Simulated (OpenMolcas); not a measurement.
# Cm4+ in Cs2NaYBr6

Cm4+ with its 6 nearest bromide ions at 2.762 Å, on the Y site of Cs2NaYBr6 (a = 11.3047 Å, distance in the model lattice 2.765 Å). The rest of the host is ab initio model potentials to 7.6 Å, with orthogonalisation functions on the cations behind the ligands, and point charges beyond; the distance is set by hand and nothing relaxes, and no local charge compensation is placed. Ligand basis ANO-RCC-VDZP.
```
Cm    0.0000    0.0000    0.0000
Br    2.7620    0.0000    0.0000
Br    0.0000    2.7620    0.0000
Br   -2.7620    0.0000    0.0000
Br    0.0000   -2.7620    0.0000
Br    0.0000    0.0000    2.7620
Br    0.0000    0.0000   -2.7620
```

```
Program             : OpenMolcas 26.06
Method              : CASSCF
Basis               : ANO-RCC-VDZP [8s7p5d3f1g]
Scalar Hamiltonian  : DKH2, point nucleus
Active space        : 6 electrons in 7 orbitals (5f)
State averaging     : 2S+1 = 7 even, 7 roots; 2S+1 = 5 even, 105 roots kept (CI in the orbitals of an earlier block, 88 in the spin-orbit step); 2S+1 = 3 even, 141 roots kept (CI in the orbitals of an earlier block, 73 in the spin-orbit step); 2S+1 = 1 even, 39 roots kept (CI in the orbitals of an earlier block, 0 in the spin-orbit step)
Spin-orbit coupling : state interaction with AMFI integrals over the reference wave functions
```

The lowest spin-free states (labels of O, the rotations of Oh), above the lowest:

| State | Degeneracy | E (cm-1) | Free-ion L (%) |
| --- | --- | --- | --- |
| 7T1 | 3 | 0.0 | F (100) |
| 7T2 | 3 | 1745 | F (100) |
| 7A2 | 1 | 2236 | F (100) |
| 5T2 | 3 | 19798 | D (96) |
| 5E | 2 | 20414 | D (92) |
| 5T2 | 3 | 21466 | L (96) |
| 5E | 2 | 21599 | L (88) |
| 5T1 | 3 | 21822 | L (93) |
| 5T2 | 3 | 22367 | L (82) |
| 5A1 | 1 | 23118 | G (79) |
| 5T1 | 3 | 23135 | G (63) |
| 5E | 2 | 23177 | G (54) |
| 5E | 2 | 23836 | L (61) |
| 5T1 | 3 | 23846 | L (70) |
| 5A1 | 1 | 23883 | L (79) |
| 5T2 | 3 | 24531 | G (79) |
| 5T1 | 3 | 25923 | H (99) |
| 5T2 | 3 | 26588 | H (97) |
| 5E | 2 | 27512 | H (97) |
| 5T1 | 3 | 27717 | H (97) |

The lowest levels with spin-orbit coupling:

```csv
E (cm-1),Degeneracy,Label,2S+1,J,|mJ| (%)
0.0,1,A1,7 (57 %),0.25,0 (99)
2551,3,T1,7 (69 %),1.09,1 (66)
5567,2,E,7 (83 %),2.09,2 (50)
6011,3,T2,7 (83 %),2.09,1 (65)
8591,3,T2,7 (89 %),3.11,1 (39)
8719,3,T1,7 (89 %),3.09,3 (41)
8849,1,A2,7,3.13,2 (99)
10666,3,T2,7 (89 %),4.01,3 (54)
11344,1,A1,7 (88 %),4.10,0 (57)
11368,3,T1,7 (89 %),4.13,1 (54)
11523,2,E,7 (90 %),4.12,2 (49)
12955,3,T1,7 (85 %),4.96,3 (56)
13008,3,T2,7 (85 %),5.13,2 (32)
13176,2,E,7 (86 %),5.02,2 (49)
13846,3,T1,7 (86 %),5.05,1 (33)
14647,1,A2,7 (76 %),5.94,2 (68)
14774,3,T2,7 (78 %),5.92,1 (47)
14841,2,E,7 (80 %),5.91,0 (41)
15448,3,T2,7 (78 %),5.92,5 (41)
15555,3,T1,7 (78 %),5.96,3 (31)
```

Powder χT (cm3 K/mol): 0.00134 at 2 K, 0.0067 at 10 K, 0.0335 at 50 K, 0.067 at 100 K, 0.134 at 200 K, 0.201 at 300 K. The effective moment at 300 K is 2.828 √(χT) = 1.27 μB.

Hund's rules give f6 a J = 0 ground level with no moment of its own; the computed χT of 0.201 cm3 K/mol at 300 K comes from higher levels.

Metal share of the active 5f orbitals (Löwdin): 97, 97, 97, 99, 99, 99, 100 %; Mulliken charge of the metal 1.35.

High states are left out of the spin-orbit mixing, so the order of close 5f levels may be wrong. Without dynamic correlation the ligand-field splitting of an f shell can come out too small, at times by half. The first state left out of the spin-orbit step lies near 39000 cm-1 above the lowest spin-free state of the reference (among the parities and spins computed), and the lists stop at four fifths of that energy or lower. No measured value stands beside these numbers; the geometry was set by hand and not optimised.

The RASSCF and RASSI steps took 5.8 min on 1 thread of Arm Neoverse V1, on a shared host; the integral step is not counted.
